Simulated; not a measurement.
Reaction (silylene formation by 1,1-elimination): `N[Si@H](F)C[Si@@H](N)F` → `NC[SiH](N)F` + `F[SiH]`

Gas-phase electronic energies from the program, PBE0-D4/def2-TZVP geometries. CCSD(T)/CBS is the MP2 limit (def2-TZVPP, def2-QZVPP) plus CCSD(T) − MP2 in def2-TZVPP, frozen cores. This one scheme is used for every species. One conformer a species, not always the lowest.

```json
{"species": "`N[Si@H](F)C[Si@@H](N)F`", "CCSD(T)/CBS(def2) energy (Eh)": "-930.25961"}
{"species": "`NC[SiH](N)F`", "CCSD(T)/CBS(def2) energy (Eh)": "-540.64663"}
{"species": "`F[SiH]`", "CCSD(T)/CBS(def2) energy (Eh)": "-389.46371"}
```

(1) Work out ΔE.

Largest T1 diagnostic among the species: 0.015.

Results:

(1) ΔE = (-540.64663) + (-389.46371) − (-930.25961) = 0.14927 Eh = +391.9 kJ/mol.

From PBE to PBE0 (25 % exact exchange), in def2-TZVPP and without D4, ΔE moves by +19.4 kJ/mol. The D4 term adds +20.9 kJ/mol with B3LYP and +11.6 kJ/mol with PBE0; it sums over pairs of atoms, weighted by their polarisabilities, and B3LYP, whose exchange is more repulsive, gets the larger term. In def2-TZVPP, CCSD(T) changes the Hartree–Fock value by +13.2 kJ/mol (the triples alone add +3.5 kJ/mol) and MP2 changes it by +37.4 kJ/mol.

B3LYP here is the variant with VWN-RPA as its local correlation; programs differ in this.

Wall times of runs on species here (3 to 15 atoms): PBE0-D4/def2-TZVPP single point (3 runs), 0.4 to 37 s each on 2 to 4 threads, plus one NVIDIA H100 GPU for one of the runs; PBE0-D4/def2-TZVP vibrational analysis (2 runs), 3.7 s to 3.4 min each on 2 to 4 threads. They ran on AMD EPYC 7R13 or Intel Xeon Platinum 8259CL (where recorded). Some hosts and some GPUs were shared with other jobs. The program was a development build.
